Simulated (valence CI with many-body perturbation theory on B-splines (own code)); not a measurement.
**Ac LXXV: what the settings do**

Calculated by valence CI with perturbative core correlation (CI+MBPT): five valence electrons over a frozen Dirac-Fock core [Ne], a basis of 6 s, 6 p, 5 d, 3 f, 1 g functions for each j, with the one-electron correlation potential Σ1 (screened to all orders), the two-electron term Σ2, the three-electron term Σ3, Breit, model QED; selected single and double excitations, second order for the rest, scaled by the run's own slope (own B-spline code, finite nucleus).

The last digits are not significant, and no measured levels were compared; by estimate large intervals hold to a few tenths of a per cent, small ones and those within an open d or f shell to about a per cent. Among the levels kept, up to 810 cm⁻¹ of a level comes from second order outside the variational space, and about a tenth of that is noise between levels of different J, which matters for small intervals.

The reference run has the lowest level (3s^2 3p1/2^2 3p3/2) J=3/2 and an ionisation energy of 9445.10 eV. Its largest variational space holds 10000 state functions.

Levels are named by their leading jj configuration (3d3/2^4 stands for four electrons in 3d with j = 3/2), which in mixed levels can hold well under half, so a name can repeat and another be missing. Letters in brackets count levels of one name in rising energy.

| Level | Reference (cm⁻¹) | Shift (cm⁻¹) |
| --- | --- | --- |
| (3s^2 3p1/2^2 3d3/2) J=3/2 | 2353320 | -249 |
| (3s^2 3p1/2^2 3d5/2) J=5/2 | 4036420 | -47 |
| (3s^2 3p1/2 3p3/2^2) J=3/2 | 6927030 | +258 |
| (3s^2 3p1/2 3p3/2^2) J=5/2 | 7040770 | +258 |
| (3s^2 3p1/2 3p3/2^2) J=1/2 | 7200520 | +259 |
| (3s 3p1/2^2 3p3/2^2) J=5/2 | 8843010 | -1.9 |
| (3s 3p1/2^2 3p3/2^2) J=3/2 | 9104780 | +3.3 |
| (3s 3p1/2^2 3p3/2^2) J=1/2 | 9157390 | +0.7 |
| (3s^2 3p1/2 3p3/2 3d3/2) J=5/2 [a] | 9244450 | +9.2 |
| (3s^2 3p1/2 3p3/2 3d3/2) J=1/2 [a] | 9284820 | +10 |
| (3s^2 3p1/2 3p3/2 3d3/2) J=3/2 [a] | 9297370 | +7.4 |
| (3s^2 3p1/2 3p3/2 3d3/2) J=7/2 | 9365750 | +10 |

The ionisation energy moves by +0.10 eV.

Question: Which of these changes was made?
A. scale of Σ1 1 → 0
B. size limit of the variational space 10000 → 1500; second order for the rest on → off
C. scale of Σ1 1 → 1.1
D. Breit term on → off; QED terms on → off; cutoff of virtual states (hartree) 15842 → 347000

Answer: C. scale of Σ1 1 → 1.1.

Timing: 5 timed runs behind this took 14 to 30 s of wall time each (median 30 s), on one thread of Arm Neoverse N1. The hosts were shared, so the times are rough.
